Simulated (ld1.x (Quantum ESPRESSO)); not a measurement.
**Scattering properties, ultrasoft potential for chromium**

- Element: chromium
- Generator: ld1.x (Quantum ESPRESSO) 7.5
- Type: ultrasoft
- Functional: LDA (PZ)
- Relativity: fully relativistic
- Frozen core: [Ne]
- Valence charge: 14
- Reference configuration: 3s2 3p6 3d4 4s0 4p0 (charge +2)
- Partial waves: 3s (bound): rcut 1.20, rcutus 1.65 bohr; 4s (bound, empty): rcut 1.20, rcutus 1.65 bohr; 3p (bound): rcut 1.35, rcutus 2.22 bohr; 4p (bound, empty): rcut 1.35, rcutus 2.22 bohr; 3d (bound): rcut 1.70, rcutus 1.80 bohr; 3d channel at 0.2 Ry: rcut 1.70, rcutus 1.80 bohr
- Local potential: all-electron potential smoothed inside 1.20 bohr (lloc = -1)
- Core correction: Bessel-smoothed model core inside 1.65 bohr
- Augmentation charge: PSQ, inside the norm-conserving radii

Open shells are filled in proportion to 2j + 1 (rel_dist='average').

The phase is arctan(r·u′/u) with u = r·R(r), unwrapped; energies in Ry, scanned from -9 to 5 Ry. A pole is an energy at which the radial function vanishes at the test radius. The pseudo phase is shifted by a multiple of π to meet the all-electron one at the reference energy, and phase errors are pseudo minus all-electron; the curves can meet again beyond the range given. Levels narrower than the energy grid can be missing from the lists of poles.

Question: For each channel, where are the poles, and over which energies does the pseudopotential scatter like the atom?

Answer:

| channel | radius (bohr) | reference energy (Ry) | poles, all-electron | poles, pseudo | unbroken range about the reference energy with phases within 0.05 rad | phase error 1 Ry above the reference energy (rad) |
| --- | --- | --- | --- | --- | --- | --- |
| s | 2.41 | -1.38 | -6.93, 1.41 | -6.93, 1.42 | the whole range | +0.000 |
| p1/2 | 2.41 | -0.99 | -4.88, 2.41 | -4.88, 2.11 | below 3.2 | -0.011 |
| p3/2 | 2.41 | -0.99 | -4.80, 2.46 | -4.80, 2.15 | below 3.1 | -0.011 |
| d3/2 | 2.41 | -1.71 | -1.47, 4.03 | -1.47, 3.28 | below 2.8 | -0.001 |
| d5/2 | 2.41 | -1.70 | -1.46, 4.04 | -1.46, 3.29 | below 2.8 | -0.001 |

Phases in the s channel:

```csv
E (Ry),all-electron,pseudo
-9.00,1.408,1.408
-8.76,1.405,1.405
-8.52,1.401,1.401
-8.28,1.397,1.397
-8.04,1.392,1.392
-7.80,1.386,1.386
-7.56,1.377,1.377
-7.32,1.362,1.362
-7.08,1.289,1.289
-6.84,-1.703,-1.703
-6.60,-1.744,-1.744
-6.36,-1.759,-1.759
-6.12,-1.769,-1.769
-5.88,-1.777,-1.777
-5.64,-1.786,-1.786
-5.40,-1.795,-1.795
-5.16,-1.805,-1.805
-4.92,-1.815,-1.815
-4.68,-1.827,-1.827
-4.44,-1.840,-1.840
-4.20,-1.855,-1.855
-3.96,-1.872,-1.872
-3.72,-1.893,-1.893
-3.48,-1.917,-1.917
-3.24,-1.948,-1.948
-3.00,-1.986,-1.985
-2.76,-2.035,-2.035
-2.52,-2.101,-2.101
-2.28,-2.195,-2.194
-2.04,-2.334,-2.334
-1.80,-2.554,-2.554
-1.56,-2.903,-2.903
-1.32,-3.369,-3.369
-1.08,-3.801,-3.801
-0.84,-4.095,-4.095
-0.60,-4.280,-4.279
-0.36,-4.399,-4.399
-0.12,-4.482,-4.482
0.12,-4.542,-4.542
0.36,-4.588,-4.588
0.60,-4.625,-4.625
0.84,-4.656,-4.655
1.08,-4.682,-4.681
1.32,-4.705,-4.704
1.56,-4.725,-4.724
1.80,-4.744,-4.743
2.04,-4.762,-4.761
2.28,-4.780,-4.778
2.52,-4.797,-4.795
2.76,-4.814,-4.811
3.00,-4.832,-4.829
3.24,-4.852,-4.847
3.48,-4.873,-4.867
3.72,-4.896,-4.889
3.96,-4.923,-4.914
4.20,-4.955,-4.943
4.44,-4.994,-4.978
4.68,-5.043,-5.021
4.92,-5.108,-5.075
```

Run time: the calculation behind this took 1.1 s (wall time) on one thread (processor not recorded).
